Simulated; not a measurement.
Saddle point of C$_{2}$H$_{6}$BF, singlet (C₂H₆BF ([CH3][B]([CH3])[F]) → CH₂BF ([CH2][B][F]) + CH₄; bonds formed: C2–H4; bonds broken: B1–C2, C3–H4), PBE0-D4/def2-TZVP structure:

B1  (-0.547, 0.318, -0.367)
C2  (0.902, 0.558, 0.617)
C3  (-0.808, -1.024, -0.798)
H4  (-0.172, -0.285, 0.721)
F5  (-1.242, 1.468, -0.415)
H6  (1.639, -0.242, 0.665)
H7  (1.269, 1.322, -0.074)
H8  (0.767, 1.036, 1.587)
H9  (-1.717, -1.332, -1.307)
H10  (-0.092, -1.820, -0.628)
(Å)

Energies are electronic, without zero-point energy. Barriers and step energies count from the start structure reached by relaxing down the imaginary mode; all methods use the PBE0-D4 structures, on which another method's saddle can fall below an end. Program: an electronic-structure code. Basis: def2-TZVPP, with def2-QZVPP for the basis limit. Cores are frozen in the correlated methods. B3LYP uses VWN-RPA correlation. Extrapolation: Hartree–Fock as exp(−7.88 √X), correlation as X^−2.97.

```tsv
method	barrier (kcal/mol)	step energy (kcal/mol)
SPW92	65.11	61.48
PBE-D4	68.47	55.54
BLYP-D4	71.11	51.08
r2SCAN-D4	?	57.12
B97M-V	75.60	55.51
PBE0-D4	74.49	58.94
B3LYP-D4	75.81	54.43
r2SCAN0-D4	?	59.45
BHLYP-D4	83.02	57.95
CAM-B3LYP-D4	78.84	57.09
wB97X-V	?	59.02
wB97M-V	77.57	56.68
B2PLYP	77.15	55.51
PBE-QIDH	78.47	60.73
RPA on PBE	76.39	55.49
HF	94.99	56.45
MP2	76.68	57.82
CCSD	80.92	57.39
CCSD(T)	77.52	56.92
```

**Question.** Fill in the withheld barriers. (Judge from chemistry; the value comes from the calculation.)

**Answer.** By the calculation: r2SCAN0-D4 77.01; r2SCAN-D4 72.83; wB97X-V 79.84 kcal/mol. Each is the energy of the saddle less that of the start structure, by the same method.

For comparison, the barrier by CCSD(T) at an estimated basis limit (MP2 extrapolated from triple and quadruple zeta, plus CCSD(T) − MP2 in triple zeta) is 77.20 kcal/mol.

No T1 diagnostic of these runs exceeds 0.013.

Labels in which every atom is bracketed show which atoms are joined, not bond orders.

For scale, one of the runs: CCSD(T)/def2-TZVPP, 208 basis functions, launched by `dft run in.yaml --threads 4 --pin off --events-out ev --progress --plain --max-ram 9574MiB`. The run took 48 s on 4 CPU threads of an Arm Neoverse V1 (shared host), with 3 GiB of host memory at its peak.
